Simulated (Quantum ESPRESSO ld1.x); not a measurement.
These are the eigenvalues of the occupied orbitals of an atom or ion with whole-number occupations (eV). All-electron calculation, Dirac Kohn-Sham, LDA (Slater exchange, Perdew-Zunger correlation), spin-unpolarised, spherical densities, point nucleus. Program: ld1.x of Quantum ESPRESSO 7.5.

| orbital | eigenvalue |
|---|---|
| 1s1/2 | -125380 |
| 2s1/2 | -23813.8 |
| 2p1/2 | -22988.7 |
| 2p3/2 | -18494.5 |
| 3s1/2 | -6172.98 |
| 3p1/2 | -5798.56 |
| 3p3/2 | -4754.25 |
| 3d3/2 | -4169.72 |
| 3d5/2 | -3961.81 |
| 4s1/2 | -1700.18 |
| 4p1/2 | -1530.21 |
| 4p3/2 | -1253.03 |
| 4d3/2 | -984.986 |
| 4d5/2 | -934.580 |
| 4f5/2 | -581.532 |
| 4f7/2 | -568.014 |
| 5s1/2 | -484.761 |
| 5p1/2 | -416.820 |
| 5p3/2 | -347.320 |
| 5d3/2 | -247.504 |
| 5d5/2 | -236.877 |
| 6s1/2 | -169.623 |
| 6p1/2 | -146.587 |
| 6p3/2 | -130.428 |
| 5f5/2 | -126.631 |

Which element is it, and in what charge state? The configuration may be excited. Open shells, if any, fill j = l - 1/2 first.

Answer. Z = 95, americium, charge +9: Am9+ in [Hg] 5f3 6p3. The list shows which subshells hold electrons but not how many an open one holds; the 1s level, -4607.6 hartree, gives Z - s = 96.0 by -(Z - s)^2/2, which with screening and relativity narrows Z to a few neighbours, and the depths of the outer levels then fix element, charge and occupations together.

The calculation behind this took 0.88 s of wall time on one thread (processor not recorded).
